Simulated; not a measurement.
These are the eigenvalues of the occupied orbitals of an atom or ion with whole-number occupations (eV). Calculated with a radial shooting solver on a logarithmic mesh with Libxc functionals: non-relativistic Kohn-Sham, exchange-only B88, spin-polarised, spherical densities, point nucleus.

1s up: -117663.5
1s down: -117663.3
2s up: -23228.96
2s down: -23219.44
2p up: -22621.66
2p down: -22614.25
3s up: -8155.721
3s down: -8150.093
3p up: -7866.762
3p down: -7861.460
3d up: -7336.762
3d down: -7329.547
4s up: -3935.694
4s down: -3917.105
4p up: -3801.513
4p down: -3782.586
4d up: -3562.338

Which element is it, and in what charge state? The configuration may be excited. Open shells, if any, are filled with parallel spins first.

Answer. Z = 98, californium, charge +57: Cf57+ in [Kr] 4d5. The list shows which subshells hold electrons but not how many an open one holds; the 1s level, -4324.1 hartree, gives Z - s = 93.0 by -(Z - s)^2/2, which with screening narrows Z to a few neighbours, and the depths of the outer levels then fix element, charge and occupations together.

Run time: the run behind this needed 0.11 s on one thread (processor not recorded).
